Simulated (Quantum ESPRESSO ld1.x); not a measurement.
Results of a calculation; reference values are marked as such.
Question: At2+, configuration [Hg] 6p3. Level of theory: scalar-relativistic Kohn-Sham, LDA (Slater exchange, Perdew-Wang correlation), spin-polarised, spherical densities, point nucleus; open shells are filled with parallel spins first (ld1.x of Quantum ESPRESSO 7.5). Some entries of the table are withheld. Estimate them.

orbital,occ.,eigenvalue (eV),<r> (bohr)
1s up,1,-95890.3,0.01529
1s down,1,-95890.2,0.01529
2s up,1,-17400.9,0.06431
2s down,1,-17400.8,0.06431
2p up,3,-14803.2,0.05884
2p down,3,-14803.1,0.05884
3s up,1,-4259.77,0.1660
3s down,1,-4259.73,0.1660
3p up,3,-3523.16,0.1686
3p down,3,-3523.11,0.1686
3d up,5,-2806.37,0.1529
3d down,5,-2806.33,0.1529
4s up,1,-1017.16,0.3634
4s down,1,-1017.09,0.3634
4p up,3,-775.956,0.3887
4p down,3,-775.880,0.3887
4d up,5,-507.725,0.4066
4d down,5,-507.641,0.4066
4f up,7,-214.058,0.4178
4f down,7,-213.967,0.4177
5s up,1,-205.923,0.7877
5s down,1,-205.731,0.7876
5p up,3,-136.086,0.8947
5p down,3,-135.864,0.8938
5d up,5,-58.9121,1.122
5d down,5,-58.4428,1.114
6s up,1,-38.2806,1.886
6s down,1,-36.5356,1.872
6p up,3,-24.1189,2.341
6p down,0,-22.1571,2.358
7s up,0,-11.4561,4.221
7s down,0,-10.7233,4.394
6d up,0,-10.7043,3.527
6d down,0,-9.4185,3.779
7p up,0,(1),(2)
7p down,0,(3),(4)
5f up,0,-6.0478,3.729
5f down,0,-5.0069,4.588

Answer: 
(1) 7p up eigenvalue (eV): -7.8587
(2) 7p up <r> (bohr): 5.305
(3) 7p down eigenvalue (eV): -7.4642
(4) 7p down <r> (bohr): 5.525

The run behind this took 1.1 s of wall time on one thread of Intel Xeon at 2.6 GHz. The host was shared with other jobs, which can slow a run.
